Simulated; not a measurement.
## Which isomer of GeH4S3 gives these data?

These gas-phase data were calculated for one isomer of GeH4S3 at PBE0-D4/def2-SVP (harmonic, unscaled wavenumbers; equilibrium rotational constants with average atomic masses):

```
rotational constants            : 2.142, 1.936, 1.16 GHz
all wavenumbers above 1500 cm⁻¹ : 2717, 2709, 2707, 2156
```

Candidates:

(1) `S[S][GeH2][SH]`, a singlet
(2) `[SH][GeH]([SH])[SH]`, a singlet

Which structure fits?

Candidate (2). 3 modes lie between 2500 and 2800 cm⁻¹, one for each S–H bond, while (1) has 2.

The same quantities for all candidates:

```
     rotational constants (GHz)  wavenumbers above 1500 cm⁻¹  E above the lowest, PBE0-D4/def2-SVP (kcal/mol)
(1)           3.048, 1.36, 1.06       2716, 2672, 2192, 2151                                             23.0
(2)          2.142, 1.936, 1.16       2717, 2709, 2707, 2156                                              0.0
```

Harmonic stretches to hydrogen usually lie a few per cent above observed fundamentals. Each candidate is one conformer. Programs: an electronic-structure code.

Timing: 4 timed runs behind this (inputs of 8 atoms) took 28 s to 1.8 min of wall time each, on 2 threads of Arm Neoverse V1. Launch command: `dft run input.yaml --threads 2 --pin off --max-ram 5220MiB --events-out events.jsonl --progress --plain --runs-dir runs`. The hosts were shared, so the times are rough. The program was a development build.
